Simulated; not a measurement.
The numbers below are computed, except where a source is named.
Th37+, configuration [Kr] 4d10 4f7 (the NIST ground configuration). Level of theory: Dirac Kohn-Sham, PBE, spin-unpolarised, spherical densities, point nucleus; open shells are shared between the two j in proportion to 2j + 1 (a radial shooting solver on a logarithmic mesh with Libxc functionals).

Radial electron density D(r) = 4 pi r^2 rho(r):

```
   r/bohr * D(r) (the largest magnitude, 173, reaches the edge; | marks zero)
 0.001151 |       *
 0.001463 |          *
  0.00186 |             *
 0.002365 |                  *
  0.00303 |                       *
 0.003852 |                             *
 0.004897 |                                   *
 0.006225 |                                       *
 0.007914 |                                          *
  0.01014 |                                           *
  0.01289 |                                         *
  0.01639 |                                      *
  0.02083 |                                      *
   0.0267 |                                           *
  0.03394 |                                                  *
  0.04315 |                                                      *
  0.05485 |                                                  *
  0.06973 |                                            *
  0.08936 |                                             *
   0.1136 |                                                   *
   0.1444 |                                               *
   0.1836 |                                *
   0.2352 |                           *
   0.2991 |                              *
   0.3802 |                        *
   0.4833 |          *
   0.6144 | *
   0.7873 *
    1.001 *
```

D(r) has 4 maxima, at r = 0.00914, 0.0435, 0.120, 0.301 bohr, and minima at 0.0186, 0.0774, 0.224 bohr, inside which lie 2.06, 11.00, 30.09 electrons.

Run time: the run behind this took 0.12 s of wall time on one thread (processor not recorded).
